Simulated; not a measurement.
Nudged elastic band run: CH3BF2O

input.yaml

```yaml
crystal:
  periodic: [false, false, false]
  atoms:
    - { symbol: C, position_ang: [-0.818373, 0.015628, 0.687411] }
    - { symbol: O, position_ang: [-0.348212, 0.02003, -0.635247] }
    - { symbol: B, position_ang: [0.93753, -0.029301, -0.956078] }
    - { symbol: F, position_ang: [1.304835, -0.023764, -2.211252] }
    - { symbol: F, position_ang: [1.880456, -0.084558, -0.040024] }
    - { symbol: H, position_ang: [-1.90094, 0.097997, 0.653944] }
    - { symbol: H, position_ang: [-0.54824, -0.909984, 1.19514] }
    - { symbol: H, position_ang: [-0.414856, 0.856851, 1.250305] }
basis:
  gaussian: { orbitals: def2-SVP }
hamiltonian:
  xc: hf
neb:
  order_check: false
  images: 5
  f_tol: 0.05
  max_iterations: 60
  final_atoms:
    - { symbol: C, position_ang: [-1.27664818, -0.01425161, 1.73566641] }
    - { symbol: O, position_ang: [-0.11841774, 0.02603766, -0.43603025] }
    - { symbol: B, position_ang: [0.92510376, 0.01298324, -1.26947092] }
    - { symbol: F, position_ang: [2.12107606, -0.22336049, -0.80532725] }
    - { symbol: F, position_ang: [0.78236755, 0.23227443, -2.55470471] }
    - { symbol: H, position_ang: [-0.96555464, 0.2037814, -0.81989539] }
    - { symbol: H, position_ang: [-0.83035281, -0.99534808, 1.95410501] }
    - { symbol: H, position_ang: [-0.54537399, 0.70078245, 2.13985609] }
  initial_path:
    images:
      - { positions_ang: [[-0.818373, 0.015628, 0.687411], [-0.348212, 0.02003, -0.635247], [0.93753, -0.029301, -0.956078], [1.304835, -0.023764, -2.211252], [1.880456, -0.084558, -0.040024], [-1.90094, 0.097997, 0.653944], [-0.54824, -0.909984, 1.19514], [-0.414856, 0.856851, 1.250305]] }
      - { positions_ang: [[-0.80384357, -0.05044884, 0.7250707], [-0.41313065, 0.17038972, -0.57122021], [0.89401502, 0.02419651, -0.91620299], [1.2599691, -0.35422544, -2.02358787], [1.898475, 0.27238962, -0.17714681], [-1.81038751, 0.24813118, 0.50601968], [-0.61474427, -1.02289417, 1.03655944], [-0.31815312, 0.65536042, 1.36470705]] }
      - { positions_ang: [[-0.78931415, -0.11652568, 0.7627304], [-0.47804931, 0.32074943, -0.50719341], [0.85050005, 0.07769403, -0.87632799], [1.2151032, -0.68468687, -1.83592373], [1.91649399, 0.62933723, -0.31426961], [-1.71983502, 0.39826537, 0.35809536], [-0.68124854, -1.13580435, 0.87797889], [-0.22145023, 0.45386983, 1.47910909]] }
      - { positions_ang: [[-0.77478472, -0.18260251, 0.8003901], [-0.54296796, 0.47110915, -0.44316662], [0.80698507, 0.13119154, -0.83645298], [1.1702373, -1.01514831, -1.6482596], [1.93451299, 0.98628485, -0.45139242], [-1.62928253, 0.54839955, 0.21017104], [-0.7477528, -1.24871452, 0.71939833], [-0.12474735, 0.25237925, 1.59351114]] }
      - { positions_ang: [[-0.94207254, -0.12648554, 1.11214887], [-0.40145122, 0.32275199, -0.44078783], [0.84635797, 0.09178877, -0.98079229], [1.48718355, -0.75121904, -1.36728215], [1.55046451, 0.73494804, -1.15249652], [-1.4080399, 0.43352684, -0.13318443], [-0.77528614, -1.16425904, 1.13096722], [-0.26495623, 0.40184698, 1.77562613]] }
      - { positions_ang: [[-1.10936036, -0.07036857, 1.42390764], [-0.25993448, 0.17439483, -0.43840904], [0.88573086, 0.052386, -1.12513161], [1.8041298, -0.48728976, -1.0863047], [1.16641603, 0.48361123, -1.85360061], [-1.18679727, 0.31865412, -0.47653991], [-0.80281948, -1.07980356, 1.54253612], [-0.40516511, 0.55131472, 1.95774111]] }
      - { positions_ang: [[-1.27664818, -0.01425161, 1.73566641], [-0.11841774, 0.02603766, -0.43603025], [0.92510376, 0.01298324, -1.26947092], [2.12107606, -0.22336049, -0.80532725], [0.78236755, 0.23227443, -2.55470471], [-0.96555464, 0.2037814, -0.81989539], [-0.83035281, -0.99534808, 1.95410501], [-0.54537399, 0.70078245, 2.13985609]] }
```

Launched with:

```bash
$ dft run input.yaml --threads 1 --pin off --max-ram 2048MiB --backend cpu --events-out ev --progress --plain --runs-dir out
```

Output, in part (warnings, iteration lines):

```
NEB end point (image 0): max|allowed force component| = 4.149e-4 eV/Å (the criterion of neb.relax_end_points is 1.000e-2)
NEB end point (image 6): max|allowed force component| = 2.184e-2 eV/Å (the criterion of neb.relax_end_points is 1.000e-2)
NEB iter   1: max|band force component| = 7.454e1 eV/Å  barrier→ = 26.2431 eV  barrier← = 22.4557 eV  Δτ_max = 0.2000 Å  (259 SCF iters)
NEB iter   2: max|band force component| = 2.159e1 eV/Å  barrier→ = 9.6880 eV  barrier← = 5.9006 eV  Δτ_max = 0.2000 Å  (206 SCF iters)
NEB iter   3: max|band force component| = 1.193e1 eV/Å  barrier→ = 6.7977 eV  barrier← = 3.0102 eV  Δτ_max = 0.1970 Å  (199 SCF iters)
NEB iter   4: max|band force component| = 4.070e0 eV/Å  barrier→ = 4.8673 eV  barrier← = 1.0798 eV  Δτ_max = 0.1972 Å  (198 SCF iters)
NEB iter   5: max|band force component| = 2.925e0 eV/Å  barrier→ = 4.3938 eV  barrier← = 0.6063 eV  Δτ_max = 0.1987 Å  (189 SCF iters)
NEB iter   6: max|band force component| = 2.750e0 eV/Å  barrier→ = 4.7152 eV  barrier← = 0.9278 eV  Δτ_max = 0.1986 Å  (193 SCF iters)
NEB iter   7: max|band force component| = 3.534e0 eV/Å  barrier→ = 4.8803 eV  barrier← = 1.0929 eV  Δτ_max = 0.1029 Å  (197 SCF iters)
NEB iter   8: max|band force component| = 1.868e0 eV/Å  barrier→ = 4.3912 eV  barrier← = 0.6038 eV  Δτ_max = 0.1591 Å  (194 SCF iters)
NEB iter   9: max|band force component| = 1.390e0 eV/Å  barrier→ = 4.1382 eV  barrier← = 0.3508 eV  Δτ_max = 0.0849 Å  (193 SCF iters)
NEB iter  10: max|band force component| = 8.053e-1 eV/Å  barrier→ = 4.0976 eV  barrier← = 0.3102 eV  Δτ_max = 0.2000 Å  (198 SCF iters)
NEB iter  11: max|band force component| = 2.631e0 eV/Å  barrier→ = 4.1127 eV  barrier← = 0.3253 eV  Δτ_max = 0.1014 Å  (203 SCF iters)
NEB iter  12: max|band force component| = 2.499e0 eV/Å  barrier→ = 3.9992 eV  barrier← = 0.2118 eV  Δτ_max = 0.0996 Å  (194 SCF iters)
NEB iter  13: max|band force component| = 1.797e0 eV/Å  barrier→ = 3.9244 eV  barrier← = 0.1370 eV  Δτ_max = 0.0992 Å  (195 SCF iters)
NEB iter  14: max|band force component| = 2.390e0 eV/Å  barrier→ = 4.0366 eV  barrier← = 0.2492 eV  Δτ_max = 0.0503 Å  (196 SCF iters)
NEB iter  15: max|band force component| = 1.500e0 eV/Å  barrier→ = 3.9173 eV  barrier← = 0.1298 eV  Δτ_max = 0.0998 Å  (200 SCF iters)
NEB iter  16: max|band force component| = 5.476e-1 eV/Å  barrier→ = 3.8924 eV  barrier← = 0.1050 eV  Δτ_max = 0.1937 Å  (197 SCF iters)
NEB iter  17: max|band force component| = 1.025e0 eV/Å  barrier→ = 3.9089 eV  barrier← = 0.1215 eV  Δτ_max = 0.1002 Å  (200 SCF iters)
NEB iter  18: max|band force component| = 6.546e-1 eV/Å  barrier→ = 3.8673 eV  barrier← = 0.0799 eV  Δτ_max = 0.0960 Å  (197 SCF iters)
NEB iter  19: max|band force component| = 3.504e0 eV/Å  barrier→ = 4.1420 eV  barrier← = 0.3546 eV  Δτ_max = 0.0498 Å  (196 SCF iters)
NEB iter  20: max|band force component| = 7.699e-1 eV/Å  barrier→ = 3.9383 eV  barrier← = 0.1509 eV  Δτ_max = 0.0997 Å  (198 SCF iters)
NEB iter  21: max|band force component| = 3.842e0 eV/Å  barrier→ = 4.2780 eV  barrier← = 0.4906 eV  Δτ_max = 0.0503 Å  (199 SCF iters)
NEB iter  22: max|band force component| = 1.324e0 eV/Å  barrier→ = 4.0011 eV  barrier← = 0.2136 eV  Δτ_max = 0.1014 Å  (201 SCF iters)
NEB iter  23: max|band force component| = 1.220e0 eV/Å  barrier→ = 3.8781 eV  barrier← = 0.0907 eV  Δτ_max = 0.0986 Å  (198 SCF iters)
NEB iter  24: max|band force component| = 3.281e0 eV/Å  barrier→ = 4.0975 eV  barrier← = 0.3101 eV  Δτ_max = 0.0496 Å  (203 SCF iters)
NEB iter  25: max|band force component| = 1.328e0 eV/Å  barrier→ = 3.8726 eV  barrier← = 0.0852 eV  Δτ_max = 0.0448 Å  (203 SCF iters)
NEB iter  26: max|band force component| = 5.438e-1 eV/Å  barrier→ = 3.8254 eV  barrier← = 0.0380 eV  Δτ_max = 0.0996 Å  (204 SCF iters)
NEB iter  27: max|band force component| = 1.261e0 eV/Å  barrier→ = 3.8330 eV  barrier← = 0.0456 eV  Δτ_max = 0.0501 Å  (200 SCF iters)
NEB iter  28: max|band force component| = 1.041e0 eV/Å  barrier→ = 3.8448 eV  barrier← = 0.0573 eV  Δτ_max = 0.0495 Å  (200 SCF iters)
NEB iter  29: max|band force component| = 3.404e-1 eV/Å  barrier→ = 3.8037 eV  barrier← = 0.0162 eV  CI = image 4  Δτ_max = 0.0994 Å  (205 SCF iters)
NEB iter  30: max|band force component| = 1.289e0 eV/Å  barrier→ = 3.8367 eV  barrier← = 0.0493 eV  CI = image 4  Δτ_max = 0.0498 Å  (202 SCF iters)
NEB iter  31: max|band force component| = 8.098e-1 eV/Å  barrier→ = 3.8308 eV  barrier← = 0.0434 eV  CI = image 4  Δτ_max = 0.0498 Å  (203 SCF iters)
NEB iter  32: max|band force component| = 5.751e-1 eV/Å  barrier→ = 3.8225 eV  barrier← = 0.0351 eV  CI = image 4  Δτ_max = 0.0996 Å  (203 SCF iters)
NEB iter  33: max|band force component| = 3.401e-1 eV/Å  barrier→ = 3.7979 eV  barrier← = 0.0105 eV  CI = image 5  Δτ_max = 0.0996 Å  (203 SCF iters)
NEB iter  34: max|band force component| = 4.406e-1 eV/Å  barrier→ = 3.8031 eV  barrier← = 0.0157 eV  CI = image 5  Δτ_max = 0.0498 Å  (202 SCF iters)
NEB iter  35: max|band force component| = 1.923e0 eV/Å  barrier→ = 3.9886 eV  barrier← = 0.2012 eV  CI = image 3  Δτ_max = 0.0249 Å  (203 SCF iters)
NEB iter  36: max|band force component| = 1.707e0 eV/Å  barrier→ = 4.1004 eV  barrier← = 0.3130 eV  CI = image 3  Δτ_max = 0.0500 Å  (203 SCF iters)
NEB iter  37: max|band force component| = 1.612e0 eV/Å  barrier→ = 4.3073 eV  barrier← = 0.5199 eV  CI = image 3  Δτ_max = 0.1017 Å  (201 SCF iters)
NEB iter  38: max|band force component| = 1.226e0 eV/Å  barrier→ = 4.5699 eV  barrier← = 0.7825 eV  CI = image 3  Δτ_max = 0.1396 Å  (200 SCF iters)
NEB iter  39: max|band force component| = 1.839e0 eV/Å  barrier→ = 4.7169 eV  barrier← = 0.9294 eV  CI = image 3  Δτ_max = 0.0682 Å  (199 SCF iters)
NEB iter  40: max|band force component| = 1.658e0 eV/Å  barrier→ = 4.6160 eV  barrier← = 0.8286 eV  CI = image 3  Δτ_max = 0.0680 Å  (204 SCF iters)
NEB iter  41: max|band force component| = 1.137e0 eV/Å  barrier→ = 4.5631 eV  barrier← = 0.7757 eV  CI = image 3  Δτ_max = 0.0681 Å  (201 SCF iters)
NEB iter  42: max|band force component| = 5.311e-1 eV/Å  barrier→ = 4.5344 eV  barrier← = 0.7470 eV  CI = image 3  Δτ_max = 0.1360 Å  (205 SCF iters)
NEB iter  43: max|band force component| = 6.241e-1 eV/Å  barrier→ = 4.4991 eV  barrier← = 0.7116 eV  CI = image 3  Δτ_max = 0.1300 Å  (204 SCF iters)
NEB iter  44: max|band force component| = 6.488e-1 eV/Å  barrier→ = 4.4650 eV  barrier← = 0.6776 eV  CI = image 3  Δτ_max = 0.0684 Å  (197 SCF iters)
NEB iter  45: max|band force component| = 5.687e-1 eV/Å  barrier→ = 4.4578 eV  barrier← = 0.6704 eV  CI = image 3  Δτ_max = 0.0679 Å  (205 SCF iters)
NEB iter  46: max|band force component| = 6.740e-1 eV/Å  barrier→ = 4.4895 eV  barrier← = 0.7021 eV  CI = image 3  Δτ_max = 0.0341 Å  (200 SCF iters)
NEB iter  47: max|band force component| = 2.905e-1 eV/Å  barrier→ = 4.4677 eV  barrier← = 0.6803 eV  CI = image 3  Δτ_max = 0.0356 Å  (205 SCF iters)
NEB iter  48: max|band force component| = 2.220e-1 eV/Å  barrier→ = 4.4690 eV  barrier← = 0.6816 eV  CI = image 3  Δτ_max = 0.0485 Å  (208 SCF iters)
NEB iter  49: max|band force component| = 1.506e-1 eV/Å  barrier→ = 4.4679 eV  barrier← = 0.6805 eV  CI = image 3  Δτ_max = 0.0659 Å  (207 SCF iters)
NEB iter  50: max|band force component| = 2.121e-1 eV/Å  barrier→ = 4.4656 eV  barrier← = 0.6782 eV  CI = image 3  Δτ_max = 0.0329 Å  (203 SCF iters)
NEB iter  51: max|band force component| = 4.441e-1 eV/Å  barrier→ = 4.4649 eV  barrier← = 0.6775 eV  CI = image 3  Δτ_max = 0.0165 Å  (210 SCF iters)
NEB iter  52: max|band force component| = 1.327e-1 eV/Å  barrier→ = 4.4643 eV  barrier← = 0.6769 eV  CI = image 3  Δτ_max = 0.0330 Å  (209 SCF iters)
NEB iter  53: max|band force component| = 2.263e-1 eV/Å  barrier→ = 4.4635 eV  barrier← = 0.6761 eV  CI = image 3  Δτ_max = 0.0165 Å  (207 SCF iters)
NEB iter  54: max|band force component| = 1.173e-1 eV/Å  barrier→ = 4.4633 eV  barrier← = 0.6759 eV  CI = image 3  Δτ_max = 0.0329 Å  (207 SCF iters)
NEB iter  55: max|band force component| = 1.017e-1 eV/Å  barrier→ = 4.4631 eV  barrier← = 0.6757 eV  CI = image 3  Δτ_max = 0.0329 Å  (209 SCF iters)
NEB iter  56: max|band force component| = 9.993e-2 eV/Å  barrier→ = 4.4628 eV  barrier← = 0.6754 eV  CI = image 3  Δτ_max = 0.0164 Å  (208 SCF iters)
NEB iter  57: max|band force component| = 9.663e-2 eV/Å  barrier→ = 4.4627 eV  barrier← = 0.6753 eV  CI = image 3  Δτ_max = 0.0082 Å  (209 SCF iters)
NEB iter  58: max|band force component| = 1.440e-1 eV/Å  barrier→ = 4.4626 eV  barrier← = 0.6752 eV  CI = image 3  Δτ_max = 0.0041 Å  (208 SCF iters)
NEB iter  59: max|band force component| = 5.552e-2 eV/Å  barrier→ = 4.4626 eV  barrier← = 0.6751 eV  CI = image 3  Δτ_max = 0.0082 Å  (210 SCF iters)
NEB iter  60: max|band force component| = 7.417e-2 eV/Å  barrier→ = 4.4625 eV  barrier← = 0.6751 eV  CI = image 3  Δτ_max = 0.0041 Å  (210 SCF iters)
Error: NEB band did not converge after 60 iterations: max|band force component| = 7.42e-2 eV/Å (threshold 5.0e-2); raise `neb.max_iterations` in a new run, which can start from the last band evaluated (`neb.initial_path`, with `crystal.atoms` and `neb.final_atoms` set to its first and last images), …
```

The run ended unconverged. The band didn't meet its force threshold, so its energies are provisional: the largest band force was still 0.07 eV/Å, and over the last iterations the top stayed at 4.46 eV. Neighbouring images lie up to 1.9 Å apart, so the band is torn or far too coarse. Inner images lie below an end point, which means an intermediate or an end that isn't the lowest structure nearby. The orbitals stay closed-shell, which can raise the energy where a bond breaks towards radicals; this wasn't checked here.

Final band (atoms are numbered from 1 in the order of the input):

```tsv
image	path coordinate (Å)	energy (eV)	C1–O2 (Å)	C1–H6 (Å)	O2–H6 (Å)
0	0.00	0.00	1.40	1.09	2.02
1	1.10	0.00	1.40	1.09	2.03
2	2.19	0.01	1.40	1.09	2.08
3	3.29	4.46	1.98	1.29	1.16
4	5.22	3.63	3.01	2.07	0.96
5	7.16	3.74	2.86	2.18	0.95
6	9.10	3.79	2.46	2.58	0.95
```

Run time: 8.5 min on 1 thread of Intel(R) Xeon(R) Processor @ 2.70GHz (shared host), peak memory 0.16 GiB.
